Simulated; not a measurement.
A structure relaxed at PBE-D4/def2-SVP, charge 0, singlet:

```
atom   x (Å)   y (Å)   z (Å)
 Cu1   0.476  -0.258  -1.101
  C2  -0.007   0.787   0.570
  C3  -0.520  -0.501   0.649
  H4   0.949   1.053   1.054
  H5  -0.633   1.632   0.234
  H6  -1.568  -0.717   0.379
  H7   0.013  -1.296   1.199
 Cl8   1.289  -0.700  -2.983
```

**Question.** Give its formula, name or SMILES and point group.

**Answer.** Cu(C2H4)Cl (C₂H₄ClCu). Point group C2v (tolerance 0.1 Å).

**Question.** Summarise the bond lengths by kind (pairs closer than 1.2 times the sum of covalent radii, bridged metal pairs left out).

**Answer.** 2 × C–Cu 2.03 Å; 1 × Cl–Cu 2.10 Å; 1 × C–C 1.39 Å; 4 × C–H 1.10 Å. The metal has 3 neighbours: C 2.03 Å, C 2.03 Å, Cl 2.10 Å.

Cost: the PBE-D4/def2-SVP relaxation behind this (8 atoms in its input) took 6.5 s of wall time on 4 threads of Arm Neoverse V2. The host was shared, and the program was a development build.
